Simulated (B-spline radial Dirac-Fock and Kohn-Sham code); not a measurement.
**Db³⁵⁺: K-LL lines in intermediate coupling**

System: dubnium as Db³⁵⁺, configuration [Xe] 4f14 5d2 (predicted ground configuration).

Calculated with a radial atomic solver, using Dirac-Fock energy differences between relaxed states, corrected for Breit and QED terms. The two-hole levels come from diagonalising the Coulomb interaction among the jj configurations; intensities are independent-particle Coulomb rates. Kinetic energies are from the vacuum level. The model has no electron correlation. Open outer shells are spectators and are not coupled to the holes. The rates lack the Breit term, which in heavy atoms raises K-L1L1 and K-L1L2. Labels follow the leading weight; the literature often keeps the label of the LS limit.

| kinetic energy (eV) | J | leading jj holes (weight) | leading LS term (weight) | intensity (%) |
| --- | --- | --- | --- | --- |
| 95340.1 | 0 | L1L1 (1.00) | ¹S0 (1.00) | 19.4 |
| 96354.4 | 1 | L1L2 (1.00) | ³P1 (0.66) | 29.7 |
| 96418.4 | 0 | L1L2 (1.00) | ³P0 (1.00) | 6.3 |
| 97230.3 | 0 | L2L2 (1.00) | ³P0 (0.66) | 2.1 |
| 103836.5 | 1 | L1L3 (1.00) | ¹P1 (0.66) | 8.6 |
| 103968.8 | 2 | L1L3 (1.00) | ³P2 (1.00) | 3.1 |
| 104845.8 | 2 | L2L3 (1.00) | ¹D2 (0.67) | 24.3 |
| 104881.7 | 1 | L2L3 (1.00) | ³P1 (1.00) | 0.3 |
| 112317.2 | 0 | L3L3 (1.00) | ¹S0 (0.66) | 0.4 |
| 112394.2 | 2 | L3L3 (1.00) | ³P2 (0.67) | 5.7 |

The strongest line, by its leading LS label ³P1, lies at 96354.4 eV. The mean weight of the leading component is 1.00 in jj and 0.80 in LS coupling, so jj labels describe these levels better.
